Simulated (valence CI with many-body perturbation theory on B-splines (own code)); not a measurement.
The numbers below are computed, except where a source is named.
**A CI+MBPT run for Es⁶⁸⁺**

The program does CI of the valence electrons with many-body perturbation theory for a frozen closed Dirac-Fock core.

Command, and the settings that its task file holds:

```sh
python run_cv.py task.json out
```

```
atom Es  Z=99  mass_number=252  rms_radius_fm=5.8505
core [Ar] 3d10
valence 4s2 4p1
avg = 1
basis = S
breit = 1
cap = 10000
capref = 1200
cscale = 1
de = 0.0
dress = 0
eps = 2e-08
extrap = 1
h = 0.27
hh = 1
l2 = 3
lcore = 6
maxit = 60
n2 = 5
natural = 1
nlev = 21
nno = [3, 3, 3, 2, 1]
nroot = 26
ns = 4
nsp = [3, 3, 2, 1, 0]
pt2 = 1
qed = 1
rpa = 1
s1 = 1
s2 = 1
s3 = 1
screen = 1
tol = 2e-05
whole = 1
```

Log. The first blocks belong to the next ion, which gives the ionisation energy. Fields: 2J, parity (1 odd), roots, reference size, generating configurations, candidates as configurations/state functions, variational space P, stored matrix elements, Davidson steps; e2 is the range of second-order energies in hartree. The first line gives the box (bohr), its intervals, the orbitals and the steps of their self-consistent field. Window is the range of levels sought, series limit the energy at which the first omitted orbital would enter, core excitation an estimate of the first excitation out of the core, left out the lowest levels not solved, and shifts from estimates the range by which levels moved from their first estimate, all in cm⁻¹.

```
rmax 1.7 intervals 54 orbitals 36 references ['4s2 4p', '4s2 4d', '4s 4p2', '4s2 4f', '4s 4p 4d'] scf 2 t 0.9
2J=0 par=0 roots 2 ref 15 generators 2 cand 92/92 P 106/106 nnz 0 it 0
2J=0 par=0 roots 2 ref 15 generators 4 cand 1/1 P 107/107 nnz 0 it 0
   second order: generators 5 cand 0/0 e2 -0.00000 -0.00000
reference levels 489, estimated 61, window 8953298 1/cm; series limit 21328521, core excitation 26250852
2J=1 par=1 roots 3 ref 36 generators 6 cand 328/493 P 860/1278 nnz 0 it 0
2J=1 par=1 roots 3 ref 36 generators 10 cand 510/769 P 953/1414 nnz 0 it 4
   second order: generators 12 cand 572/868 e2 -0.00000 -0.00000
2J=1 par=0 roots 4 ref 36 generators 7 cand 622/946 P 832/1217 nnz 0 it 0
2J=1 par=0 roots 4 ref 36 generators 10 cand 542/833 P 979/1433 nnz 0 it 4
   second order: generators 14 cand 550/857 e2 -0.00000 -0.00000
2J=3 par=1 roots 6 ref 57 generators 7 cand 315/706 P 1138/2333 nnz 0 it 4
2J=3 par=1 roots 6 ref 57 generators 17 cand 693/1552 P 1237/2544 nnz 1.1e+06 it 4
   second order: generators 18 cand 594/1341 e2 -0.00000 -0.00000
2J=3 par=0 roots 6 ref 54 generators 9 cand 624/1405 P 1120/2318 nnz 0 it 4
2J=3 par=0 roots 6 ref 54 generators 14 cand 496/1101 P 1224/2552 nnz 1.1e+06 it 4
   second order: generators 21 cand 787/1736 e2 -0.00000 -0.00000
2J=5 par=0 roots 5 ref 56 generators 7 cand 765/2098 P 1162/2555 nnz 1e+06 it 3
2J=5 par=0 roots 5 ref 56 generators 14 cand 694/1885 P 1231/2752 nnz 1.2e+06 it 4
   second order: generators 20 cand 840/2240 e2 -0.00000 -0.00000
2J=5 par=1 roots 5 ref 54 generators 7 cand 554/1457 P 1158/2597 nnz 1.1e+06 it 4
2J=5 par=1 roots 5 ref 54 generators 14 cand 698/1821 P 1267/2891 nnz 1.3e+06 it 4
   second order: generators 21 cand 799/2093 e2 -0.00000 -0.00000
2J=7 par=1 roots 3 ref 44 generators 5 cand 633/1666 P 921/2021 nnz 0 it 3
2J=7 par=1 roots 3 ref 44 generators 10 cand 764/1993 P 1058/2360 nnz 0 it 4
   second order: generators 18 cand 837/2226 e2 -0.00000 -0.00000
left out: unestimated 12993047, estimated 9992413, shifts from estimates -1 to 1
```

**Question.** What became of the run, and why?

**Answer.** It gave no result: the setting left no core shell for the response of the core. The program said: "need at least one array to concatenate".

The calculation behind this lasted 7.6 s of wall time on one thread of Arm Neoverse V2. The host was shared, so the time is rough.
